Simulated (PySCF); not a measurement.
In(Me)2(NEtMe), SMILES CC[N](C)[In]([CH3])[CH3] (C5H14InN), GFN2-xTB optimised geometry.

```
21

In     0.06    -1.20     0.00
C      2.31    -1.20     0.00
H      2.66    -2.19    -0.28
H      2.70    -0.94     0.98
H      2.66    -0.47    -0.73
C     -1.36    -2.87    -0.52
H     -1.85    -2.62    -1.46
H     -2.11    -3.00     0.26
H     -0.79    -3.79    -0.64
N     -0.79     0.70     0.00
C     -2.22     0.85     0.13
C     -0.03     1.82     0.49
C     -0.04     3.01    -0.48
H     -2.59     1.63    -0.55
H     -2.51     1.14     1.16
H     -2.70    -0.09    -0.13
H     -0.41     2.17     1.47
H      1.01     1.50     0.63
H     -1.04     3.42    -0.57
H      0.63     3.79    -0.12
H      0.29     2.68    -1.46
```

Density from PBE0/def2-SVP, def2 effective core potentials past Kr (PySCF) at that geometry. The core electrons that the potentials of In replace are not part of the density.

Minimum of the electron density along straight lines between bonded atoms, close to the bond critical point (lines longer than 1.1 times the sum of covalent radii, or with two minima, are not listed):

| bond | length / Å | ρ at the minimum / e bohr⁻³ | ∇²ρ there / e bohr⁻⁵ | position (fraction from the first atom) |
|---|---|---|---|---|
| In1–C2 | 2.247 | 0.082 | 0.14 | 0.51 |
| C2–H3 | 1.088 | 0.272 | -0.98 | 0.63 |
| C2–H4 | 1.089 | 0.271 | -0.97 | 0.63 |
| C2–H5 | 1.089 | 0.271 | -0.97 | 0.63 |
| In1–C6 | 2.249 | 0.082 | 0.14 | 0.51 |
| C6–H7 | 1.089 | 0.270 | -0.97 | 0.63 |
| C6–H8 | 1.089 | 0.271 | -0.97 | 0.63 |
| C6–H9 | 1.088 | 0.272 | -0.98 | 0.63 |
| In1–N10 | 2.077 | … | … | 0.51 |
| N10–C11 | 1.444 | 0.275 | -0.78 | 0.60 |
| N10–C12 | 1.443 | 0.276 | -0.79 | 0.61 |
| C12–C13 | 1.533 | … | -0.55 | 0.50 |
| C11–H14 | 1.097 | 0.275 | -1.00 | 0.62 |
| C11–H15 | 1.102 | 0.271 | -0.97 | 0.62 |
| C11–H16 | 1.093 | 0.277 | -1.02 | 0.62 |
| C12–H17 | 1.104 | 0.272 | -0.97 | 0.62 |
| C12–H18 | 1.099 | 0.276 | -1.00 | 0.62 |
| C13–H19 | 1.087 | 0.276 | -1.00 | 0.62 |
| C13–H20 | 1.088 | 0.275 | -0.99 | 0.62 |
| C13–H21 | 1.088 | 0.276 | -1.01 | 0.62 |

**Question.** Some entries are withheld; supply them.

**Answer.** 
- In1–N10, ρ at the minimum / e bohr⁻³: 0.096
- In1–N10, ∇²ρ there / e bohr⁻⁵: 0.43
- C12–C13, ρ at the minimum / e bohr⁻³: 0.242
